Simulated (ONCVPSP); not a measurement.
# Cutoff test, Ga, ONCV

| Property | Result |
| --- | --- |
| Element | gallium (Ga) |
| Generator | ONCVPSP 4.0.1 |
| Type | optimised norm-conserving Vanderbilt (ONCV) |
| Functional | LDA (Perdew-Wang 92) |
| Relativity | scalar-relativistic |
| Frozen core | [Ne] |
| Valence charge | 21 |
| Reference configuration | 3s2 3p6 3d10 4s2 4p1 |
| Partial waves | 3s+4s: rc 1.20 bohr, ncon 3, nbas 6, qcut 11.4 1/bohr, 2 projectors; 3p+4p: rc 1.00 bohr, ncon 4, nbas 9, qcut 16 1/bohr, 2 projectors; 3d: rc 1.00 bohr, ncon 4, nbas 9, qcut 16.8 1/bohr, local |
| Local potential | the d channel |
| Core correction | polynomial model core, fcfact 0.3 |

Problem. For each optimised wave give the share of its norm inside rc, the residual kinetic energy above qcut (Ha) and the cutoffs (Ha) for errors of 10, 1, 0.1 and 0.01 mHa per electron.

Solution.

```
wave  norm inside rc  residual KE  10 mHa  1 mHa  0.1 mHa  0.01 mHa
  3s           0.971      3.6e-07    22.3   39.7     49.2      56.4
  4s           0.066      1.9e-07    11.9   33.5     45.5      53.9
  3p           0.877      4.3e-09    45.3   57.8     69.0      78.7
  4p           0.016      7.3e-10    27.3   41.1     53.3      63.4
  3d           0.740      6.8e-07    90.5  106.8    119.8     129.8
```

The occupied waves need 107 Ha and 120 Ha for 1 and 0.1 mHa. 1 of 4 tests not solved or not reliable.

Run time: the ONCVPSP run behind this took 5.8 s of wall time on one thread (processor not recorded).
